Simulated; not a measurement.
Pu+, configuration [Xe] 4f14 5d10 5f6 6s1.75 6p6 7s1 6d0.25 (fractional occupations, a model configuration).

Method: Dirac Kohn-Sham, BLYP, spin-unpolarised, spherical densities, finite nucleus; open shells fill j = l - 1/2 first; Fermi nuclear charge, rms radius 5.8948 fm; computed with a radial shooting solver on a logarithmic mesh with Libxc functionals.

Energy parts (Ry):
| part | energy |
|---|---|
| total | -59340.8829 |
| kinetic | 73416.1593 |
| electron-nucleus | -153797.5381 |
| Hartree | 22039.1151 |
| exchange-correlation | -998.6192 |

Orbitals (lengths in bohr, moments of r in powers of bohr; r(max) is where P^2 peaks; r(90%) holds 90 % of the orbital's charge):
orbital,occ.,eigenvalue (Ry),r(90%),<r^2>,r(max),<r>,small-component weight
1s1/2,2,-8958.379,0.0246,0.0002466,0.007818,0.01323,1.34e-01
2s1/2,2,-1687.233,0.0867,0.003618,0.04699,0.05470,3.17e-02
2p1/2,2,-1630.220,0.0749,0.002477,0.03331,0.04412,3.19e-02
2p3/2,4,-1316.978,0.0888,0.003639,0.04250,0.05463,2.67e-02
3s1/2,2,-429.0858,0.211,0.02341,0.1328,0.1425,1.09e-02
3p1/2,2,-402.6674,0.202,0.02096,0.1226,0.1336,1.09e-02
3p3/2,4,-330.0900,0.228,0.02705,0.1409,0.1525,9.36e-03
3d3/2,4,-287.7947,0.204,0.02024,0.1081,0.1313,9.26e-03
3d5/2,6,-273.2408,0.211,0.02185,0.1129,0.1369,8.88e-03
4s1/2,2,-110.8992,0.443,0.1081,0.2951,0.3092,3.99e-03
4p1/2,2,-98.82568,0.445,0.1074,0.2907,0.3070,3.90e-03
4p3/2,4,-79.69760,0.497,0.1344,0.3258,0.3440,3.31e-03
4d3/2,4,-60.36106,0.503,0.1331,0.3132,0.3398,3.10e-03
4d5/2,6,-56.86614,0.519,0.1416,0.3232,0.3508,2.96e-03
4f5/2,6,-31.42250,0.523,0.1335,0.2735,0.3380,2.62e-03
4f7/2,8,-30.49483,0.530,0.1376,0.2778,0.3433,2.56e-03
5s1/2,2,-25.07665,0.904,0.4585,0.6097,0.6403,1.31e-03
5p1/2,2,-20.29607,0.945,0.4954,0.6257,0.6641,1.22e-03
5p3/2,4,-15.64931,1.06,0.6211,0.6980,0.7438,1.01e-03
5d3/2,4,-8.61895,1.21,0.7803,0.7505,0.8287,8.08e-04
5d5/2,6,-7.92884,1.25,0.8345,0.7741,0.8569,7.62e-04
6s1/2,1.75,-4.04890,2.02,2.256,1.297,1.420,3.14e-04
6p1/2,2,-2.67059,2.30,2.854,1.414,1.592,2.48e-04
6p3/2,4,-1.94162,2.68,3.856,1.619,1.848,1.83e-04
7s1/2,1,-0.66769,5.41,15.76,3.296,3.751,4.31e-05
5f5/2,6,-0.64452,2.29,2.444,0.9852,1.389,3.36e-04
5f7/2,0,-0.56966,2.41,2.680,1.006,1.446,3.16e-04
6d3/2,0.25,-0.53798,4.61,10.36,2.300,2.970,6.73e-05
6d5/2,0,-0.49780,4.88,11.57,2.429,3.139,5.94e-05

The highest occupied level is 6d3/2 at -7.320 eV. The configuration is held as typed, so some empty levels lie below it. Summed over all electrons, <r^2> = 75.31 bohr^2, which gives a Langevin (diamagnetic) susceptibility term of -59.6 x 10^-6 cm^3/mol. The density falls to 0.001 e/bohr^3 at r = 4.63 bohr.

Timing: the calculation behind this took 0.24 s (wall time) on one thread (processor not recorded).
